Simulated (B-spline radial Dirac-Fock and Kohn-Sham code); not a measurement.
**S²⁻: photoemission with 100 eV photons**

System: sulfur as S²⁻, [Ne] 3s2 3p6, inside a Watson sphere of charge +2 and radius 2.208 Å (a model of the Madelung potential; inside it an electron's potential energy is lowered by 13.0 eV).

The run's input, task.json:

```json
{"items": [{
  "Z": 16,
  "q": -2,
  "cfg": [[1, 0, 2], [2, 0, 2], [2, 1, 6], [3, 0, 2], [3, 1, 6]],
  "A": 32,
  "rrms": 3.2611,
  "watson": [2, 2.208],
  "do": ["binding", "quiet", "photo"],
  "hv": [100, 137.0, 150, 154.0, 177.0, 389.0, 600, 1000, 2760.0, 4000, 6000, 9251.7, 15000, 15700.0, 74700.0, 174000.0]
}]}
```

Launch: `python xray_run.py task.json out`

Method: Dirac-Hartree-Slater photoionisation with all multipoles and Dirac-Fock thresholds. Computed with a B-spline atomic structure program. The asymmetry parameter β is from the dipole term alone. Kinetic energies are from the vacuum level.

The last column is dσ/dΩ = σ/(4π) · [1 − (β/2) P₂(cos θ)] at θ = 90° from the beam of unpolarised light.

```
subshell  electrons  binding (eV)  kinetic (eV)  σ (kb)     β  dσ/dΩ (kb/sr)
      3s          2         18.85         81.15     225  2.00           26.9
   3p1/2          2          6.37         93.63     219  1.46           23.8
   3p3/2          4          6.31         93.69       ?     ?              ?
```

Q: What are σ and β for 3p3/2?

A: σ = 438 kb, the largest of all subshells and 50 % of the total, and β = 1.46, which gives dσ/dΩ = 47.5 kb/sr.

At such low photon energies correlation between channels can change these cross sections by tens of per cent.
